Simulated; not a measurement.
Values are calculated unless marked as measured or tabulated.
Problem. These are the eigenvalues of the occupied orbitals of an atom or ion with whole-number occupations (hartree). Code: a radial shooting solver on a logarithmic mesh with Libxc functionals. Model: scalar-relativistic Kohn-Sham, PBE, spin-unpolarised, spherical densities, finite nucleus; Fermi nuclear charge, rms radius of each element as measured or else 0.836 A^(1/3) + 0.57 fm.

1s: -4490.055
2s: -846.7204
2p: -698.6614
3s: -215.4105
3p: -174.5002
3d: -140.0426
4s: -55.69933
4p: -42.33878
4d: -29.25313
4f: -15.53174
5s: -12.59659
5p: -8.42076
5d: -4.12018
6s: -2.02454
6p: -1.05119
7s: -0.32758
5f: -0.29855

Which element is it, and in what charge state? The configuration may be excited.

Solution. Z = 94, plutonium, charge +1: Pu+ in [Rn] 5f6 7s1. The list shows which subshells hold electrons but not how many an open one holds; the 1s level, -4490.1 hartree, gives Z - s = 94.8 by -(Z - s)^2/2, which with screening and relativity narrows Z to a few neighbours, and the depths of the outer levels then fix element, charge and occupations together.

The run behind this needed 0.24 s of wall time on one thread (processor not recorded).
